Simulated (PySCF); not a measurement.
## Which basis set comes closest?

Molecule: `c1c([N+](=O)[O-])scc1`, C₄H₃NO₂S.

Cartesian coordinates in Å; atom numbers follow the order of the lines, from 1:
```xyz
11

O     2.4305    1.4727   -0.7981
N     2.0090    0.3488   -0.6134
O     2.6365   -0.6783   -0.7465
C     0.6376    0.2338   -0.2030
C    -0.0357   -0.9279    0.0781
C    -1.3751   -0.6589    0.4495
C    -1.6621    0.6866    0.4317
S    -0.3224    1.6494   -0.0252
H     0.4359   -1.9077    0.0133
H    -2.1029   -1.4246    0.7189
H    -2.6114    1.1657    0.6703
```

Geometry PBE0-D3(BJ)/def2-SVP throughout; GIAO in PySCF 2.14.0 with density-fitted response routines, gas phase, one conformer, non-relativistic; equivalent atoms averaged; functional PBE0.

Reference values (estimated from measurements, as parent shift plus tabulated substituent increments; solution, not stated per compound (mostly CDCl3 or CCl4); Pretsch, Buehlmann, Badertscher, Structure Determination of Organic Compounds, 4th ed. (2009)): δ(H9) = 7.78 ppm, δ(H10) = 6.93 ppm, δ(H11) = 7.50 ppm. Computed shifts are taken against TMS, calculated as an isolated molecule at each level.

How do the basis sets cc-pVDZ, def2-SVP, aug-cc-pVDZ, def2-TZVP, cc-pVTZ, IGLO-III perform against the reference? Times are CPU seconds on 1 thread of an Arm Neoverse V1, shared host.

Answers


```
  basis set  functions    H9   H10   H11  mean abs. error H  core-s
    cc-pVDZ        131  7.69  6.89  7.18               0.15      13
   def2-SVP        131  7.73  6.83  7.03               0.21      12
aug-cc-pVDZ        215  8.12  7.11  7.56               0.19      28
  def2-TZVP        272  8.06  7.11  7.50               0.15      38
    cc-pVTZ        286  8.00  7.05  7.48               0.12      43
   IGLO-III        319  8.09  7.06  7.51               0.15      47
```

For ¹H the closest is cc-pVTZ (0.12 ppm, with IGLO-III practically level) and the furthest def2-SVP (0.21 ppm). Where a smaller basis beats a larger one, errors probably cancel. One molecule is a small sample, and vibrational and solvent effects are absent from the calculation.

A small basis that lands close on one nucleus may do so by chance; judge by the trend and by all nuclei.
